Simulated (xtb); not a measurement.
Here is a job for xtb.
```
$ xtb mol.xyz --gfn 2 --opt vtight --json

# file mol.xyz
3

O     -1.31958826     0.24435726     0.00322082
Se     0.04388011    -0.57652584    -0.05068274
O      1.23743316     0.35129039     0.04097612
```

### Question
Predict the HOMO-LUMO gap from GFN2-xTB (xtb).

### Answer
2.50 eV

### Question
What total energy at the end of the optimisation does GFN2-xTB give?

### Answer
-11.2450 Eh

### Question
Predict the dipole moment from GFN2-xTB.

### Answer
3.24 D
